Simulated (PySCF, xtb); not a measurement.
B(H)3(NH3) (BH₆N), SMILES B.N (of its parts, which are bonded in the computed structure), neutral, multiplicity 1.

Geometry optimised at r2SCAN-D4/def2-TZVP.

Method: PySCF with C-PCM-M06-2X/def2-SVP.

The values are the electrostatic part of the solvation free energy, E(continuum) − E(gas) at the gas-phase geometry, in a cavity of scaled van der Waals radii (PySCF's table); cavitation and dispersion terms are not included. In vacuum the orbital gap is 10.32 eV. The dipole moment in vacuum is 5.66 D.

```
solvent      ε  ΔG(elec) (kcal/mol)  dipole (D)  gap (eV)
-------  -----  -------------------  ----------  --------
water    78.36                -14.3        6.70     11.87
benzene   2.27                 -7.6        6.21     11.17
ethanol  24.85                -13.9        6.66     11.83
```

For comparison, GFN2-xTB/ALPB(water) (xtb, at the GFN2-xTB geometry, all terms of that model) gives -15.0 kcal/mol.
